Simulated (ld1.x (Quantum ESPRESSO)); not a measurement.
**Building the TM potential for astatine (At) (PBE, scalar-relativistic).**

```json
{
  "Element": "astatine (At)",
  "Generator": "ld1.x (Quantum ESPRESSO) 7.5",
  "Type": "norm-conserving Troullier–Martins (Kleinman–Bylander form)",
  "Functional": "PBE",
  "Relativity": "scalar-relativistic",
  "Frozen core": "[Xe] 4f14 5d10",
  "Valence charge": "7",
  "Reference configuration": "6s2 6p5",
  "Partial waves": "6s (bound): rc 1.70 bohr; 6d channel at 0.25 Ry: rc 1.64 bohr; 6p (bound): rc 1.60 bohr",
  "Local potential": "the p channel",
  "Core correction": "Bessel-smoothed model core inside 0.85 bohr"
}
```

Calculated quality:

| Property | Result |
| --- | --- |
| Cutoffs needed | 70 Ry and 160 Ry (the cutoffs (Ry, on a coarse ladder) from which the occupation-weighted sum of valence levels, in a spherical-Bessel basis at the reference potential, stays within 10 and 1 mRy of its value at 400 Ry) |
| Ghost test | ghost states, extra bound levels that the all-electron valence spectrum of the same l lacks: s at -180.5 eV, d at -32.0 eV; a true bound ghost makes a file unfit for plane-wave use (spherical-Bessel basis up to 400 Ry, 20 bohr box) |
| Largest excitation error | -263 meV (all-electron minus pseudo) for 6s2 6p1, out of 7 test configurations |

Generation and tests took about 1.3 s on one core of a shared server CPU.
